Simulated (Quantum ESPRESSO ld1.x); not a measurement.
Values are calculated unless marked as measured or tabulated.
Task: The aim is neutral uranium in [Rn] 5f3 6d1 7s2. This ld1.x (Quantum ESPRESSO 7.5) run was made with `OMP_NUM_THREADS=1 ld1.x < ld1.in > ld1.out`. Can the result be used? Name any fault.

```
 &input
    zed=-3.0,
    iswitch=1,
    rel=1,
    lsd=1,
    dft='PW',
    config='[Rn] 5f3 6d1 7s2',
    prefix='ld1',
    max_out_wfc=37,
    file_charge='ld1.rho',
 /
```

Output (excerpt):

```
     Program LD1 v.7.5 starts

 %%%%%%%%%%%%%%%%%%%%%%%%%%%%%%%%%%%%%%%%%%%%%%%%%%%%%%%%%%%%%%%%%%%%%%%%%%%%%%
     Error in routine ld1_readin (1):
     wrong nuclear charge zed:  -3.00
 %%%%%%%%%%%%%%%%%%%%%%%%%%%%%%%%%%%%%%%%%%%%%%%%%%%%%%%%%%%%%%%%%%%%%%%%%%%%%%

     stopping ...
```

Result: No (refused). The line at issue: zed=-3.0. The program stops in ld1_readin with "wrong nuclear charge zed:  -3.00": zed must lie above 0 and at most 103. The sound input gives -27965.154 hartree.
